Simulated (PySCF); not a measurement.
CrFO$_{2}$, doublet, at a GFN2-xTB geometry (such geometries of metal compounds can be far from the true shape) (the multiplicity is a formal guess). Base run: PySCF with DF-BLYP/aug-cc-pVDZ.

Input for PySCF:
```python
from pyscf import gto, scf, dft
import numpy

mol = gto.M(
    atom='''
Cr    0.02076939   -0.01910847    0.01855706
O     1.47023574   -0.30501994   -0.40978795
O    -0.42309097   -0.65838513    1.34539195
F    -0.98618039    0.90731598   -0.88113348
''',
    basis='aug-cc-pvdz',
    spin=1,
    verbose=4,
)
print('smallest overlap eigenvalue', numpy.linalg.eigvalsh(mol.intor('int1e_ovlp'))[0])

mf = dft.UKS(mol)
mf.xc = 'blyp'
mf = mf.density_fit(auxbasis='def2-universal-jkfit')
mf.kernel()
```

Each row names what was changed in the base input (with any setting that the change needs). In the remove_linear_dep_ rows, `lindep`, which decides whether the removal is applied at all, was set to the same value as `threshold`: `scf.addons.remove_linear_dep_(mf, threshold=t, lindep=t)`.

```csv
change,ΔE vs base (mEh),basis functions,orbitals kept,dipole (D),SCF cycles,outcome
base,0.000,128,128,0.86,14,converged
remove_linear_dep_ threshold = 1e-3,-,128,-,-,50,not converged
remove_linear_dep_ threshold = 1e-2,-,128,-,-,50,not converged
remove_linear_dep_ threshold = 1e-6,0.000,128,128,0.86,14,converged
remove_linear_dep_ threshold = 1e-8,0.000,128,128,0.86,14,converged
remove_linear_dep_ threshold = 1e-4,-,128,-,-,50,not converged
cart = on,-10.769,144,144,0.88,14,converged
remove_linear_dep_ threshold = 1e-5,0.000,128,128,0.86,14,converged
```

Open shells are given as the SCF converged; they aren't shown to be the lowest states, and a large step between rows can be another state.
